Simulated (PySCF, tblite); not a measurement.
gallane and dimethyl sulfide

A gas-phase complex of gallane and dimethyl sulfide; neutral, singlet. The structure comes from a short search (6 tight-binding starts) and was relaxed by PBE0-D3(BJ)/def2-SVPD; another way of binding may lie lower. No frequency run checks that it is a minimum.

Parts: 1 = gallane ([GaH3]), atoms 1–4; 2 = dimethyl sulfide (CSC), atoms 5–13.

| atom | part | x (Å) | y (Å) | z (Å) |
| --- | --- | --- | --- | --- |
| Ga1 | 1 | 0.500 | 0.623 | -0.035 |
| H2 | 1 | -0.718 | 1.587 | -0.310 |
| H3 | 1 | 0.667 | -0.688 | -0.897 |
| H4 | 1 | 1.146 | 0.643 | 1.414 |
| C5 | 2 | 3.754 | 1.115 | -0.501 |
| S6 | 2 | 2.297 | 2.004 | -1.084 |
| C7 | 2 | 2.299 | 3.407 | 0.048 |
| H8 | 2 | 3.818 | 0.186 | -1.081 |
| H9 | 2 | 3.644 | 0.870 | 0.564 |
| H10 | 2 | 4.656 | 1.718 | -0.672 |
| H11 | 2 | 3.190 | 4.025 | -0.121 |
| H12 | 2 | 2.262 | 3.052 | 1.087 |
| H13 | 2 | 1.398 | 3.995 | -0.166 |

Contacts between parts, classed by geometry: Ga1···S6 2.497 Å (bond).

The parts are joined by the bond Ga1–S6, so these are energies of forming such bonds; deforming the relaxed parts to their shape in the adduct costs 2.9 kcal/mol, which the interaction energies leave out.

Interaction energies are complex less parts, with the parts frozen as they stand in it; counterpoise-corrected, in kcal/mol (PySCF).

(1) How strongly do the parts interact, level by level?

(2) What holds them together? Decompose the wB97M-D3(BJ)/def2-SVPD energy: frozen parts, their antisymmetrised product, then relaxation.

The parts were also relaxed and run alone, at the levels used for the complex: shieldings by PBE0/pcSseg-1; core levels by delta-SCF with SCAN, pcX-2 on the ionised atom and pcseg-1 elsewhere, spin-free X2C (2p3/2 is the spin-free 2p value less a third of a first-order spin-orbit splitting).

Values alone: shielding of Ga1 (ppm): 1129.8; shielding of S6 (ppm): 594.8; C5 1s core level (eV): 291.27; S6 2p3/2 core level (eV): 169.15; C7 1s core level (eV): 291.28.

(3) What does binding change?

## Answers

(1) 
| level | interaction | superposition error removed |
| --- | --- | --- |
| wB97M-D3(BJ)/def2-SVPD | -20.35 | -1.44 |
| PBE0-D3(BJ)/def2-SVPD | -22.96 | -1.39 |

(2) electrostatic -47.2, Pauli repulsion +54.2, orbital relaxation -26.2, dispersion correction -2.7 kcal/mol, which sum to the value before the counterpoise correction; the Pauli term holds the exchange-correlation of the frozen density too. Of the attraction, 62 % is electrostatic, 34 % is orbital relaxation, 3 % is dispersion correction.

(3) 
```tsv
property	alone	in the complex	change
shielding of Ga1 (ppm)	1129.8	1485.1	+355.3
shielding of S6 (ppm)	594.8	586.5	-8.3
C5 1s core level (eV)	291.27	291.86	+0.58
S6 2p3/2 core level (eV)	169.15	170.33	+1.17
C7 1s core level (eV)	291.28	291.86	+0.58
```

Shieldings and excitations lack spin-orbit coupling, which matters at and next to atoms heavier than Zn.

Run times (inputs of 13 atoms), on one thread of Arm Neoverse V1. For example: PBE0/pcSseg-1 NMR shielding in PySCF, 23 s. The hosts were shared with other jobs.
